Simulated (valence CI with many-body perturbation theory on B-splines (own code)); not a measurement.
Values are calculated unless marked as measured or tabulated.
**Hs⁴³⁺: input, log and results**

Level of theory: configuration interaction combined with many-body perturbation theory (CI+MBPT): five valence electrons over a frozen Dirac-Fock core [Kr] 4d10 4f14, a basis of 6 s, 6 p, 5 d, 3 f, 1 g functions for each j, with the one-electron correlation potential Σ1 (screened to all orders), the two-electron term Σ2, the three-electron term Σ3, Breit, model QED; selected single and double excitations, second order for the rest, scaled by the run's own slope (own B-spline code, finite nucleus).

Command, and the settings that its task file holds:

```sh
python run_cv.py task.json out
```

```
atom Hs  Z=108  mass_number=269  rms_radius_fm=5.9666
core [Kr] 4d10 4f14
valence 5s2 5p3
avg = 1
basis = S
breit = 1
cap = 10000
capref = 1200
cscale = 1
de = 0.0
dress = 0
ecut = 128000
eps = 2e-08
extrap = 1
h = 0.27
hh = 1
l2 = 3
lcore = 6
maxit = 60
n2 = 5
natural = 1
nlev = 21
nno = [3, 3, 3, 2, 1]
nroot = 26
nsp = [3, 3, 2, 1, 0]
pt2 = 1
qed = 1
rmax = 4.84
rpa = 1
s1 = 1
s2 = 1
s3 = 1
screen = 1
tol = 2e-05
whole = 1
```

It took 110 s on 1 thread of Arm Neoverse V1 (shared host).

Log. The first blocks belong to the next ion, which gives the ionisation energy. Fields: 2J, parity (1 odd), roots, reference size, generating configurations, candidates as configurations/state functions, variational space P, stored matrix elements, Davidson steps; e2 is the range of second-order energies in hartree. The first line gives the box (bohr), its intervals, the orbitals and the steps of their self-consistent field. Window is the range of levels sought, series limit the energy at which the first omitted orbital would enter, core excitation an estimate of the first excitation out of the core, left out the lowest levels not solved, and shifts from estimates the range by which levels moved from their first estimate, all in cm⁻¹.

```
rmax 4.8 intervals 58 orbitals 36 references ['5s2 5p3', '5s 5p4', '5s2 5p2 5d', '5s2 5p2 5f', '5s 5p3 5d'] scf 4 t 1.6
2J=0 par=0 roots 2 ref 16 generators 5 cand 2468/3820 P 724/1000 nnz 0 it 0
2J=0 par=0 roots 2 ref 16 generators 8 cand 2456/4106 P 1065/1548 nnz 0 it 5
   second order: generators 16 cand 5048/9048 e2 -0.00002 -0.00001
reference levels 428, estimated 34, window 2699343 1/cm; series limit 4736782, core excitation 3374178
2J=3 par=1 roots 3 ref 46 generators 6 cand 3953/32561 P 937/3553 nnz 1.5e+06 it 4
2J=3 par=1 roots 3 ref 46 generators 15 cand 7750/76473 P 1958/8992 nnz 8.1e+06 it 6
   second order: generators 26 cand 10619/128612 e2 -0.00009 -0.00004
2J=3 par=0 roots 3 ref 61 generators 5 cand 4090/29647 P 851/3573 nnz 1.5e+06 it 4
2J=3 par=0 roots 3 ref 61 generators 17 cand 9290/94639 P 1873/9998 nnz 1e+07 it 5
   second order: generators 28 cand 11885/147146 e2 -0.00032 -0.00009
2J=5 par=0 roots 3 ref 63 generators 4 cand 3908/34183 P 792/3570 nnz 1.5e+06 it 4
2J=5 par=0 roots 3 ref 63 generators 18 cand 10828/130500 P 1757/10000 nnz 1e+07 it 5
   second order: generators 30 cand 12866/193494 e2 -0.00067 -0.00023
2J=5 par=1 roots 2 ref 44 generators 4 cand 4164/28070 P 812/3559 nnz 1.4e+06 it 4
2J=5 par=1 roots 2 ref 44 generators 16 cand 10323/128334 P 1833/9999 nnz 1e+07 it 5
   second order: generators 26 cand 13564/205632 e2 -0.00013 -0.00009
2J=1 par=1 roots 2 ref 29 generators 6 cand 4956/25740 P 1035/3534 nnz 1.4e+06 it 4
2J=1 par=1 roots 2 ref 29 generators 12 cand 8200/53131 P 2453/9576 nnz 7.8e+06 it 6
   second order: generators 23 cand 10464/75183 e2 -0.00007 -0.00004
2J=1 par=0 roots 2 ref 40 generators 5 cand 4152/19259 P 1060/3555 nnz 1.4e+06 it 4
2J=1 par=0 roots 2 ref 40 generators 13 cand 7644/44692 P 2467/9632 nnz 7.9e+06 it 5
   second order: generators 18 cand 9602/66194 e2 -0.00006 -0.00005
2J=7 par=0 roots 1 ref 46 generators 2 cand 2526/26883 P 687/3557 nnz 1.7e+06 it 4
2J=7 par=0 roots 1 ref 46 generators 9 cand 8116/89387 P 1540/9992 nnz 1.2e+07 it 5
   second order: generators 19 cand 11675/171325 e2 -0.00014 -0.00014
left out: unestimated 3943913, estimated 3014046, shifts from estimates -43 to 3
operators 6.4
```

The Davidson iterations converged.

No measured spectrum was set against this ion. As an estimate, large intervals hold to a few tenths of a per cent, small ones and those within an open d or f shell to about a per cent. The list stops below the first excitations out of the core. The start configuration was taken from a lighter ion of the sequence.

```yaml
Valence_energy: -370.1824 hartree
Ionisation_energy: 1710.3 eV
Reference_configurations_for_the_orbitals: 5s2 5p3, 5s 5p4, 5s2 5p2 5d, 5s2 5p2 5f, 5s 5p3 5d
Radial_orbitals: 36
Box_radius: 4.84 bohr
Largest_variational_space: 10000
Lowest_levels: (5s^2 5p1/2^2 5p3/2) J=3/2 0, (5s^2 5p1/2^2 5d3/2) J=3/2 1261200, (5s^2 5p1/2^2 5d5/2) J=5/2 1596300, (5s^2 5p1/2 5p3/2^2) J=3/2 1639600, (5s^2 5p1/2 5p3/2^2) J=5/2 1673500, (5s^2 5p1/2 5p3/2^2) J=1/2 1719900, (5s 5p1/2^2 5p3/2^2) J=5/2 2474400, (5s 5p1/2^2 5p3/2^2) J=1/2 2574500, (5s 5p1/2^2 5p3/2^2) J=3/2 2581700 cm⁻¹
```

Levels are named by their leading jj configuration (3d3/2^4 stands for four electrons in 3d with j = 3/2), which in mixed levels can hold well under half, so a name can repeat and another be missing.
